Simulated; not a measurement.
Here is a job for the program.
Input:
```yaml
crystal:
  periodic: [false, false, false]
  atoms:
    - {symbol: C, position_ang: [-1.45825576, -0.14179936, -0.06483816]}
    - {symbol: O, position_ang: [-0.14818380, -0.70604145, -0.40397810]}
    - {symbol: C, position_ang: [0.92726073, -0.10816899, -0.07440311]}
    - {symbol: O, position_ang: [1.20790930, 0.90080956, 0.50512524]}
    - {symbol: H, position_ang: [-1.96523348, 0.09259948, -0.99837983]}
    - {symbol: H, position_ang: [-2.00291797, -0.90503546, 0.48592879]}
    - {symbol: H, position_ang: [-1.32368251, 0.75410111, 0.53872168]}
basis:
  gaussian:
    orbitals: cc-pVQZ
magnetization: {spin_polarized: true, initial_magnetization: 1}
correlation: {method: mp2}
```

Question: Estimate the MP2 correlation energy that MP2/cc-pVQZ returns for this input.

Answer: -0.8233 Eh

Question: Give the number of basis functions at the level MP2/cc-pVQZ.

Answer: 310

Question: Estimate the SCF-reference <S^2> that MP2/cc-pVQZ returns for this input.

Answer: 0.763
